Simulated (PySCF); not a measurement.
A species of formula C8H8O2 has this rotational fingerprint, computed with PBE0/pcSseg-1 in PySCF (dipole) on a GFN2-xTB geometry, gas phase:

```
Rotational constants : A = 2228, B = 1017, C = 741.6 MHz
Dipole components    : |μa| = 2.91 D, |μb| = 0.72 D, |μc| = 0.00 D
Inertial defect      : -42.36 u·Å²
κ                    : -0.63
```

Question: Which structure is it? (One computed conformer of each.)
A. `[CH3:1][C:2]#[C:3][CH:4]1[C:5](=[O:6])[CH2:7][CH2:8][C:9]1=[O:10]` with C3–C4–C5–O6 89°, C4–C5–C7–C8 -17°, C5–C7–C8–C9 3°, C7–C8–C9–O10 -169°
B. `[CH3:1][O:2][c:3]1[cH:4][cH:5][c:6]([CH:7]=[O:8])[cH:9][cH:10]1` with C1–O2–C3–C4 0°, C5–C6–C7–O8 0° (p-anisaldehyde)
C. `[O:1]=[C:2]1[CH:3]=[C:4]([CH:5]2[CH2:6][CH2:7]2)[C:8](=[O:9])[CH2:10]1` with C3–C4–C5–C6 35°

Answer: C. It is O=C1C=C(C2CC2)C(=O)C1, an asymmetric top, point group Cs. The candidates at the same level (rigid rotor, commonest isotopes):

```json
{"SMILES": "O=C1C=C(C2CC2)C(=O)C1", "A (MHz)": "2228", "B (MHz)": "1017", "C (MHz)": "741.6", "μa (D)": "2.91", "μb (D)": "0.72", "μc (D)": "0.00", "Δ (u·Å²)": "-42.36", "point group": "Cs", "rotor": "asymmetric top"}
{"SMILES": "COc1ccc(C=O)cc1", "A (MHz)": "4207", "B (MHz)": "722.1", "C (MHz)": "618.7", "μa (D)": "4.08", "μb (D)": "0.41", "μc (D)": "0.00", "Δ (u·Å²)": "-3.22", "point group": "Cs", "rotor": "near-prolate asymmetric top"}
{"SMILES": "CC#CC1C(=O)CCC1=O", "A (MHz)": "1677", "B (MHz)": "1054", "C (MHz)": "799.0", "μa (D)": "0.95", "μb (D)": "0.01", "μc (D)": "2.77", "Δ (u·Å²)": "-148.53", "point group": "–", "rotor": "asymmetric top"}
```

`CC#CC1C(=O)CCC1=O` has A 25 % too low; `COc1ccc(C=O)cc1` has A 89 % too high. In the right answer the mirror of this Cs structure is the ab plane, so μc vanishes by symmetry. No structure here is proved a minimum.

Cost: 3 timed runs behind this (PBE0/pcSseg-1 NMR shielding; inputs of 18 atoms) took 30 to 68 s of wall time each, on one thread of Intel Xeon at 2.7 GHz (where recorded). Some hosts were shared with other jobs, which can slow a run.
